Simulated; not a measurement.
Trial structure: Al2H4N (charge +1), drawn as [NH2][Al+][AlH2].

```xyz
7

Al    -0.3779     0.0890     0.1698
Al     2.1035     0.0579     0.0044
N     -2.2843     0.1124     0.2962
H      2.9050     1.4205    -0.2232
H      2.8884    -1.3324     0.0459
H     -2.6380     0.5368    -0.5902
H     -2.5966    -0.8842     0.2972
```
Charge +1, spin multiplicity 1.

Calculation: PBE-D3(BJ)/def2-TZVP, restricted as run.

After 16 energy evaluations the energy has fallen by 14.9 kcal/mol and the intended bonds are there. The end point (C2v): minimum.

Final geometry:
```xyz
7

Al    -0.3914    -0.0102     0.0026
Al     2.2802     0.0532    -0.0172
N     -2.1375    -0.0504     0.0163
H      2.8139     1.5046    -0.3243
H      2.8886    -1.3703     0.2813
H     -2.7464     0.7504    -0.1561
H     -2.7073    -0.8774     0.1975
```

Another start of this set ends 19.8 kcal/mol lower at this level (bonds 1 Al–Al, 4 Al–H, 2 Al–N, 1 H–N; C2v). Bonds are judged by distance (1.2 times the sum of covalent radii, 1.32 for bridging hydrogen, 1.5 where pieces are held stiffly; atoms across a flat four-ring of two O, N, S or halogen bridges, and doubly bridged s-block atoms, are not joined).

The first relaxation and Hessian took around 70 core-seconds (rough).
